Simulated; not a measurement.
Problem. The mean radii <r> (bohr) of the occupied orbitals of an atom or ion are listed with their occupations. Method: Dirac Kohn-Sham, PBE, spin-unpolarised, spherical densities, finite nucleus; Fermi nuclear charge, rms radius of each element as measured or else 0.836 A^(1/3) + 0.57 fm; computed with a radial shooting solver on a logarithmic mesh with Libxc functionals.

| orbital | occ. | <r> |
|---|---|---|
| 1s1/2 | 2 | 0.01411 |
| 2s1/2 | 2 | 0.05847 |
| 2p1/2 | 2 | 0.04746 |
| 2p3/2 | 4 | 0.05741 |
| 3s1/2 | 2 | 0.1521 |
| 3p1/2 | 2 | 0.1430 |
| 3p3/2 | 4 | 0.1610 |
| 3d3/2 | 4 | 0.1390 |
| 3d5/2 | 6 | 0.1443 |
| 4s1/2 | 2 | 0.3316 |
| 4p1/2 | 2 | 0.3303 |
| 4p3/2 | 4 | 0.3663 |
| 4d3/2 | 4 | 0.3642 |
| 4d5/2 | 6 | 0.3752 |
| 4f5/2 | 6 | 0.3675 |
| 4f7/2 | 8 | 0.3730 |
| 5s1/2 | 2 | 0.6977 |
| 5p1/2 | 2 | 0.7278 |
| 5p3/2 | 4 | 0.8060 |
| 5d3/2 | 4 | 0.9081 |
| 5d5/2 | 6 | 0.9353 |
| 6s1/2 | 2 | 1.483 |
| 6p1/2 | 2 | 1.616 |
| 6p3/2 | 2 | 1.777 |

Name the element and its charge. Open shells, if any, fill j = l - 1/2 first.

Solution. Z = 90, thorium, charge +6: Th6+ in [Hg] 6p4. The 1s radius gives Z: for a bare nucleus <r> = (2 gamma + 1)/(2Z) with gamma = sqrt(1 - (Z/c)^2), 0.01393 bohr for Z = 90, and screening makes it slightly larger (0.01411 here). The occupations add up to 84, and the charge is Z minus that.

Run time: the calculation behind this took 0.24 s of wall time on one thread (processor not recorded).
